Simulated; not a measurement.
`C[NH][GeH2][NH2]`. Charge 0, multiplicity 1.

Cartesian coordinates in Å:
```
C -0.854 1.748 0.316
N 0.227 0.817 0.073
Ge -0.087 -0.983 0.024
N 1.489 -1.691 -0.586
H -0.563 2.760 0.016
H -1.195 1.795 1.360
H -1.718 1.473 -0.296
H 1.070 1.059 0.573
H -1.330 -1.142 -0.884
H -0.347 -1.679 1.383
H 1.707 -1.475 -1.549
H 1.602 -2.682 -0.431
```

(1) What are the harmonic wavenumbers in cm⁻¹ at PBE0-D4/def2-TZVP (finite differences of forces, unscaled)? (An estimate is asked.)

(2) Is this a minimum?

(3) Give the ideal-gas thermochemistry at 298.15 K and 1 bar (rigid rotor, harmonic oscillator; point group C1, symmetry number 1).

Results:

(1) Computed: 80, 139, 171, 215, 313, 510, 529, 552, 643, 690, 709, 784, 891, 926, 1094, 1139, 1146, 1394, 1455, 1487, 1514, 1576, 2094, 2107, 2985, 3059, 3099, 3569, 3596, 3667.

(2) Yes, all 30 modes are real.

(3) Zero-point energy 252.0 kJ/mol; H(298) − E = 273.1 kJ/mol; entropy 343.4 J/(mol·K), of which translation 168.6, rotation 107.9, vibration 66.8; G(298) − E = 170.7 kJ/mol. Modes under 100 cm⁻¹ are hindered rotations or soft bends, so the harmonic entropy is rough.

Wall times of runs on this molecule (12 atoms): PBE0-D4/def2-TZVP relaxation, 14 s; PBE0-D4/def2-TZVP vibrational analysis, 95 s. They ran on 4 threads of Intel Xeon 6975P-C. The hosts were shared, so the times are rough. The program was a development build.
